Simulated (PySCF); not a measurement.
Cluster models of a semiconductor or oxide, Si5H12, surface changed. Gas-phase values, no solvent. One relaxed conformer stands for each flexible species; it need not be the lowest. Strings in code marks are SMILES.

The HOMO–LUMO gap from two functionals at the same geometries (PBE0-D3(BJ)/def2-SVP), both in PySCF: PBE-D3(BJ)/def2-TZVP and PBE0-D3(BJ)/def2-TZVP. 

```csv
species,PBE-D3(BJ)/def2-TZVP (eV)
one H of a SiH3 unit replaced by chloro (`[SiH3][Si]([SiH3])([SiH3])[SiH2]Cl` (Si–Si–Si–Cl torsion 59°)),5.04
one H of a SiH3 unit replaced by ethynyl (`C#C[SiH2][Si]([SiH3])([SiH3])[SiH3]`),5.12
one H of a SiH3 unit replaced by cyano (`[SiH3][Si]([SiH2]C#N)([SiH3])[SiH3]`),5.35
one H of a SiH3 unit replaced by boryl (`B[SiH2][Si]([SiH3])([SiH3])[SiH3]`),3.20
```

Q: What does PBE0-D3(BJ)/def2-TZVP give for each?

A: 
- one H of a SiH3 unit replaced by chloro (`[SiH3][Si]([SiH3])([SiH3])[SiH2]Cl` (Si–Si–Si–Cl torsion 59°)): 6.95
- one H of a SiH3 unit replaced by ethynyl (`C#C[SiH2][Si]([SiH3])([SiH3])[SiH3]`): 7.02
- one H of a SiH3 unit replaced by cyano (`[SiH3][Si]([SiH2]C#N)([SiH3])[SiH3]`): 7.25
- one H of a SiH3 unit replaced by boryl (`B[SiH2][Si]([SiH3])([SiH3])[SiH3]`): 5.08
Over these rows, drawn at random from the members with no instability flagged (it was tested for open shells, ions and some series alone), PBE minus PBE0-D3(BJ): mean -1.90 eV, from -1.90 eV to -1.89 eV.
